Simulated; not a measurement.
C3H7Te, charge +1, singlet, at a GFN2-xTB geometry (a state made from the parent by changing its charge) (core potentials on Te). Base run: PBE/def2-SVP.

Input for the program:
Input:
```yaml
crystal:
  periodic: [false, false, false]
  atoms:
    - {symbol: C, position_ang: [-0.48665333, -2.33017814, 0.02235712]}
    - {symbol: C, position_ang: [0.41657214, -1.17735179, -0.23540291]}
    - {symbol: C, position_ang: [1.88001947, -1.44114463, -0.23598818]}
    - {symbol: Te, position_ang: [-0.30076260, 0.82466334, 0.08262850]}
    - {symbol: H, position_ang: [-0.29627009, -2.73208744, 1.02075831]}
    - {symbol: H, position_ang: [-0.27586069, -3.14732833, -0.67128856]}
    - {symbol: H, position_ang: [-1.54200690, -2.06824028, -0.04607533]}
    - {symbol: H, position_ang: [0.10517634, -0.63956608, -1.23740475]}
    - {symbol: H, position_ang: [2.19109023, -1.79771803, 0.74923880]}
    - {symbol: H, position_ang: [2.12628261, -2.24497043, -0.93350581]}
    - {symbol: H, position_ang: [2.47161389, -0.56053572, -0.48420097]}
basis:
  gaussian:
    orbitals: def2-SVP
hamiltonian:
  xc: pbe
total_charge: 1
```

Variants of this job, named by their change:

```json
[
 {"change": "base", "ΔE vs base (mEh)": "0.000"},
 {"change": "symmetry_tolerance_ang = 0.01", "ΔE vs base (mEh)": "0.000"},
 {"change": "occupation = up:A':16 A'':8 down:A':16 A'':8", "ΔE vs base (mEh)": "73.359"},
 {"change": "occupation = up:A':15 A'':9 down:A':15 A'':9", "ΔE vs base (mEh)": "0.000"},
 {"change": "occupation = up:A':14 A'':10 down:A':14 A'':10", "ΔE vs base (mEh)": "832.0"}
]
```
